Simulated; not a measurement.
Problem. The table gives one normalised radial function P(r) = r R(r) of Pa30+ in [Kr] 4d10 4f14 5s1 (r in bohr). Calculated with a radial shooting solver on a logarithmic mesh with Libxc functionals: scalar-relativistic Kohn-Sham, PBEsol, spin-polarised, spherical densities, point nucleus; open shells are filled with parallel spins first (spin-orbit coupling, left out, can overturn this in heavy ions).

r,P
0.002031,0.0187
0.002327,0.0232
0.002645,0.0283
0.003006,0.0346
0.003444,0.0428
0.003914,0.0521
0.004449,0.0633
0.005097,0.0777
0.005793,0.0938
0.006584,0.1129
0.007543,0.1368
0.008573,0.1629
0.009744,0.1928
0.01116,0.2286
0.01269,0.2658
0.01442,0.3056
0.01652,0.3495
0.01878,0.3901
0.02134,0.4270
0.02445,0.4579
0.02779,0.4740
0.03158,0.4717
0.03618,0.4423
0.04113,0.3833
0.04674,0.2897
0.05355,0.1515
0.06086,-0.0107
0.06917,-0.1927
0.07925,-0.3866
0.09007,-0.5419
0.1024,-0.6392
0.1173,-0.6451
0.1333,-0.5364
0.1515,-0.3133
0.1736,0.0235
0.1973,0.3804
0.2242,0.7001
0.2569,0.9068
0.292,0.9049
0.3318,0.6816
0.3802,0.2290
0.4321,-0.3174
0.4911,-0.8630
0.5626,-1.3064
0.6395,-1.5020
0.7268,-1.4568
0.8327,-1.1982
0.9464,-0.8586
1.076,-0.5291
1.232,-0.2644
1.401,-0.1143
1.592,-0.0405
1.824,-0.0105
2.073,-0.0023

Which n and l does it have? It may be an empty orbital.

Solution. n = 5, l = 1: the number of nodes gives n - l - 1 = 3, the rise at small r (about r^(l+1), flatter next to the nucleus through relativity) gives l, and the extent must fit the shell. The curve is that of 5p up; the table hardly tells the two spins apart. 5p up (empty): eigenvalue -908.81 eV, 3 radial nodes at r = 0.0604, 0.172, 0.402 bohr, <r> = 0.671 bohr, 90 % of the charge inside 0.937 bohr.

Cost: the calculation behind this took 0.28 s of wall time on one thread (processor not recorded).
